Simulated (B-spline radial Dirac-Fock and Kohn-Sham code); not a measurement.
## Core-hole lifetimes of Lr⁶⁺

System: lawrencium as Lr⁶⁺ in the configuration [Rn] 5f11.

Calculated with a radial atomic solver, using a relativistic independent-particle model: LDA orbitals of the hole state, radiative multipoles to third order, Auger rates from the Coulomb interaction with a continuum orbital, Dirac-Fock energies.

Partial widths are in eV. Coster-Kronig decay leaves a hole in the same principal shell; its rates are the weakest part of the model, often 1.5 to 2.5 times too large and more for N holes. Holes without an open Auger channel, or with an unreliable SCF state, are not listed.

```
hole  radiative  Auger  Coster-Kronig  total  fluorescence yield  lifetime (fs)
   K        142   2.60              0    145               0.982        0.00455
  L1       4.46   2.42           11.2   18.0               0.247         0.0365
  L2       7.45   3.17           2.59   13.2               0.564         0.0498
  L3       6.06   5.24              0   11.3               0.536         0.0583
  M1      0.241   1.94           18.2   20.4              0.0118         0.0323
  M2      0.245   2.02           14.0   16.2              0.0151         0.0406
  M3      0.277   3.14           9.40   12.8              0.0216         0.0513
  M4      0.386   4.34          0.295   5.02              0.0769          0.131
  M5      0.351   4.70              0   5.05              0.0695          0.130
  N1     0.0179  0.677           12.5   13.2             0.00135         0.0498
  N2     0.0206  0.726           9.70   10.4             0.00197         0.0630
  N3     0.0135  0.859           7.85   8.72             0.00155         0.0754
  N4    0.00959   1.00           4.59   5.60             0.00171          0.118
  N5    0.00748   1.13           5.05   6.19             0.00121          0.106
```
